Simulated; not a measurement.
`BC(F)C[SiH3]` + H₂ → `FCC[SiH3]` + BH₃ at 400 K and 1 bar (hydrogenolysis of a C–B bond).

Gas-phase electronic energies from the program, PBE0-D4/def2-TZVP geometries. CBS: MP2 limit from def2 TZ/QZ plus the TZ coupled-cluster correction, frozen cores. This one scheme is used for every species. Each species was taken in one conformer, which may not be the lowest.

```json
{"species": "`BC(F)C[SiH3]`", "CCSD(T)/CBS energy (Eh)": "-494.54718", "H − E (kJ/mol)": "280.1", "S (J/(mol·K))": "390.9"}
{"species": "H₂", "CCSD(T)/CBS energy (Eh)": "-1.17544", "H − E (kJ/mol)": "38.0", "S (J/(mol·K))": "139.0"}
{"species": "`FCC[SiH3]`", "CCSD(T)/CBS energy (Eh)": "-469.17718", "H − E (kJ/mol)": "246.8", "S (J/(mol·K))": "349.6"}
{"species": "BH₃", "CCSD(T)/CBS energy (Eh)": "-26.55200", "H − E (kJ/mol)": "82.6", "S (J/(mol·K))": "199.4"}
```

H − E and S are ideal-gas, rigid-rotor, harmonic terms from PBE0-D4/def2-TZVP, for one conformer and one mirror image of each species. For small species the MP2-based limit differs from directly extrapolated CCSD(T) by up to some mEh (0.8 for H₂); such offsets cancel only in part. 1 Eh = 2625.50 kJ/mol, R = 8.31446 J/(mol·K).

Task: By hand: ΔE, ΔH, ΔS and ΔG.

Result: ΔE = (-469.17718) + (-26.55200) − (-494.54718) − (-1.17544) = -0.00656 Eh = -17.2 kJ/mol. Δ(H − E) = 246.8 + 82.6 − 280.1 − 38.0 = 11.3, so ΔH = -5.9 kJ/mol. ΔS = 349.6 + 199.4 − 390.9 − 139.0 = 19.1 J/(mol·K). ΔG = -5.9 − 400 × (19.1)/1000 = -13.5 kJ/mol.

Task: By hand: the equilibrium constant, and the temperature at which ΔG would vanish if ΔH and ΔS stayed fixed.

Result: log₁₀ K = −ΔG/(RT ln 10) = 1.8. ΔH and −TΔS have one sign here, so there is no such temperature.

TΔS isn't small against ΔH here. A doubt of 5 kJ/mol in ΔE shifts log₁₀ K by 0.7 here. Other conformers and mirror images would add mixing entropy, several J/(mol·K) or more a flexible species. Modes under 60 cm⁻¹, often nearly free rotors, make the harmonic entropy too high. These are equilibria of isolated gas molecules and say nothing of rates. Largest T1 diagnostic: 0.012 (customary marks: 0.02 for closed shells, 0.045 for open ones).

Wall times of runs on species here (2 to 13 atoms): PBE0-D4/def2-TZVP relaxation (4 runs), 0.15 to 96 s each; PBE0-D4/def2-TZVP vibrational analysis (4 runs), 0.15 s to 5.4 min each. They ran on 2 to 4 threads of Arm Neoverse V1 (where recorded). Some hosts were shared, and the program was a development build.
